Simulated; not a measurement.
Values are calculated unless marked as measured or tabulated.
The moscovium ion Mc64+, 51 electrons, occupied as [Kr] 4d10 5s2 5p3 (not the ground configuration). Level of theory: scalar-relativistic Kohn-Sham, SCAN, spin-polarised, spherical densities, finite nucleus; open shells are filled with parallel spins first; meta-GGA in the generalised Kohn-Sham scheme; Fermi nuclear charge, rms radius 6.1 fm (estimated from 0.836 A^(1/3) + 0.57 fm) (a radial shooting solver on a logarithmic mesh with Libxc functionals).

Radial electron density D(r) = 4 pi r^2 rho(r):

| r (bohr) | D(r) (e/bohr) | spin D(r) |
|---|---|---|
| 0.0004372 | 35.67 | -0.000163 |
| 0.0004851 | 39.87 | -0.000154 |
| 0.000534 | 44.09 | -0.000136 |
| 0.0005925 | 49.07 | -0.0000989 |
| 0.0006522 | 54.05 | -0.0000441 |
| 0.0007237 | 59.87 | 0.0000468 |
| 0.0007966 | 65.65 | 0.000171 |
| 0.0008839 | 72.37 | 0.000365 |
| 0.0009808 | 79.54 | 0.000643 |
| 0.00108 | 86.56 | 0.00100 |
| 0.001198 | 94.57 | 0.00154 |
| 0.001319 | 102.3 | 0.00222 |
| 0.001463 | 111.0 | 0.00323 |
| 0.001624 | 119.9 | 0.00462 |
| 0.001787 | 128.2 | 0.00635 |
| 0.001983 | 137.3 | 0.00887 |
| 0.002183 | 145.5 | 0.0120 |
| 0.002422 | 154.0 | 0.0165 |
| 0.002666 | 161.5 | 0.0220 |
| 0.002958 | 168.8 | 0.0299 |
| 0.003283 | 175.1 | 0.0403 |
| 0.003613 | 179.9 | 0.0530 |
| 0.004009 | 183.6 | 0.0709 |
| 0.004413 | 185.6 | 0.0922 |
| 0.004897 | 186.1 | 0.122 |
| 0.005434 | 184.7 | 0.160 |
| 0.005981 | 181.9 | 0.204 |
| 0.006637 | 177.4 | 0.264 |
| 0.007306 | 172.3 | 0.332 |
| 0.008106 | 166.2 | 0.423 |
| 0.008923 | 160.8 | 0.523 |
| 0.009901 | 156.0 | 0.646 |
| 0.01099 | 153.2 | 0.789 |
| 0.01209 | 153.2 | 0.933 |
| 0.01342 | 156.9 | 1.10 |
| 0.01477 | 163.9 | 1.25 |
| 0.01639 | 175.3 | 1.39 |
| 0.01819 | 189.9 | 1.50 |
| 0.02002 | 205.0 | 1.56 |
| 0.02221 | 221.2 | 1.54 |
| 0.02445 | 233.7 | 1.43 |
| 0.02713 | 242.6 | 1.22 |
| 0.02986 | 244.7 | 0.946 |
| 0.03314 | 240.1 | 0.597 |
| 0.03677 | 229.1 | 0.261 |
| 0.04047 | 215.8 | 0.0464 |
| 0.04491 | 202.0 | 0.00970 |
| 0.04943 | 193.5 | 0.222 |
| 0.05485 | 192.1 | 0.734 |
| 0.06086 | 199.6 | 1.46 |
| 0.067 | 212.2 | 2.16 |
| 0.07434 | 226.4 | 2.68 |
| 0.08183 | 233.6 | 2.72 |
| 0.0908 | 228.8 | 2.18 |
| 0.09995 | 210.9 | 1.29 |
| 0.1109 | 180.5 | 0.330 |
| 0.1231 | 146.9 | -0.0131 |
| 0.1355 | 122.2 | 0.592 |
| 0.1503 | 108.5 | 2.19 |
| 0.1654 | 108.4 | 3.90 |
| 0.1836 | 115.3 | 4.97 |
| 0.2037 | 120.0 | 4.37 |
| 0.2242 | 115.9 | 2.50 |
| 0.2488 | 101.3 | 0.386 |
| 0.2739 | 82.45 | -0.0327 |
| 0.3039 | 62.40 | 2.17 |
| 0.3345 | 47.74 | 5.95 |
| 0.3712 | 36.25 | 9.91 |
| 0.4118 | 27.28 | 11.7 |
| 0.4533 | 19.71 | 10.8 |
| 0.503 | 12.23 | 7.88 |
| 0.5537 | 6.768 | 4.79 |
| 0.6144 | 2.938 | 2.24 |
| 0.6817 | 1.020 | 0.820 |
| 0.7504 | 0.3095 | 0.259 |
| 0.8327 | 0.06583 | 0.0571 |
| 0.9166 | 0.01221 | 0.0109 |
| 1.017 | 0.001454 | 0.00133 |
| 1.119 | 0.0001502 | 0.000140 |

D(r) has 4 maxima, at r = 0.00478, 0.0294, 0.0831, 0.205 bohr, and minima at 0.0115, 0.0531, 0.158 bohr, inside which lie 1.76, 10.52, 29.00 electrons.

Run time: the run behind this took 0.44 s on one thread (processor not recorded).
